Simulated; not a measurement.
Values are calculated unless marked as measured or tabulated.
Species: S4+. Configuration: [Ne] 3s2. Code: a radial shooting solver on a logarithmic mesh with Libxc functionals. Model: non-relativistic Kohn-Sham, PBE, spin-polarised, spherical densities, point nucleus.

Normalised radial functions P(r) = r R(r), r in bohr:

r	3p
0.006326	0.0018
0.007132	0.0023
0.008042	0.0029
0.008995	0.0036
0.01014	0.0045
0.01143	0.0056
0.01289	0.0071
0.01442	0.0087
0.01626	0.0110
0.01833	0.0137
0.0205	0.0169
0.02312	0.0210
0.02607	0.0261
0.02939	0.0323
0.03287	0.0393
0.03706	0.0484
0.04179	0.0593
0.04674	0.0713
0.0527	0.0866
0.05942	0.1046
0.067	0.1254
0.07494	0.1477
0.08449	0.1746
0.09526	0.2046
0.1066	0.2351
0.1201	0.2699
0.1355	0.3060
0.1527	0.3420
0.1708	0.3738
0.1926	0.4040
0.2172	0.4272
0.2429	0.4397
0.2739	0.4400
0.3088	0.4233
0.3482	0.3864
0.3894	0.3315
0.4391	0.2496
0.495	0.1440
0.5537	0.0260
0.6243	-0.1173
0.7039	-0.2716
0.7936	-0.4281
0.8877	-0.5668
1.001	-0.6971
1.128	-0.7977
1.262	-0.8557
1.423	-0.8714
1.605	-0.8363
1.809	-0.7552
2.024	-0.6490
2.282	-0.5178
2.572	-0.3847
2.877	-0.2712
3.244	-0.1710
3.658	-0.0976
4.124	-0.0499
4.613	-0.0239
5.201	-0.0095

3p (empty): eigenvalue -53.448 eV, 1 radial node at r = 0.566 bohr, <r> = 1.58 bohr, 90 % of the charge inside 2.36 bohr.

Time and hardware: the calculation behind this took 0.12 s of wall time on one thread (processor not recorded).
